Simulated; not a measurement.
C₂H₃AgO₂⁺, that is Ag(CO)(OMe) with one electron fewer. Total charge 1; doublet. Geometry B3LYP-D4/def2-SVP, that of the neutral singlet.

```xyz
8

Ag    0.740   -0.849    0.648
C     2.468   -1.475    1.385
O     3.478   -1.792    1.786
O    -1.010   -0.296   -0.051
C    -1.331    0.845   -0.775
H    -1.142    1.794   -0.224
H    -2.413    0.843   -1.025
H    -0.789    0.930   -1.743
```

In the def2 sets Ag takes a core potential; there is no spin–orbit coupling.

(1) Estimate the α-spin orbital energies around the gap (eV) with PBE-D4/def2-TZVP, r2SCAN-D4/def2-TZVP, PBE0-D4/def2-TZVP.

## Answers

(1) 
| orbital | PBE-D4/def2-TZVP | r2SCAN-D4/def2-TZVP | PBE0-D4/def2-TZVP |
| --- | --- | --- | --- |
| HOMO−5 | -14.47 | -14.73 | -16.07 |
| HOMO−4 | -14.19 | -14.49 | -15.95 |
| HOMO−3 | -14.19 | -14.49 | -15.95 |
| HOMO−2 | -13.53 | -13.92 | -15.20 |
| HOMO−1 | -13.40 | -13.86 | -15.12 |
| HOMO | -12.26 | -12.55 | -13.75 |
| LUMO | -7.94 | -7.70 | -6.79 |
| LUMO+1 | -7.93 | -7.70 | -6.79 |
| LUMO+2 | -6.24 | -5.92 | -5.23 |
| LUMO+3 | -4.47 | -3.95 | -3.59 |
| LUMO+4 | -4.42 | -3.92 | -3.55 |
| LUMO+5 | -3.27 | -2.46 | -2.51 |
| β HOMO | -12.03 | -12.31 | -13.50 |
| β LUMO | -11.73 | -11.25 | -10.23 |

Wall time of the runs with 8 atoms in the input: PBE-D4/def2-TZVP single point, 6 s; PBE0-D4/def2-TZVP single point, 8 s; r2SCAN-D4/def2-TZVP single point, 13 s. They ran on 4 threads of Arm Neoverse V2. This isn't a like-for-like benchmark. The hosts were shared, and the program was a development build.
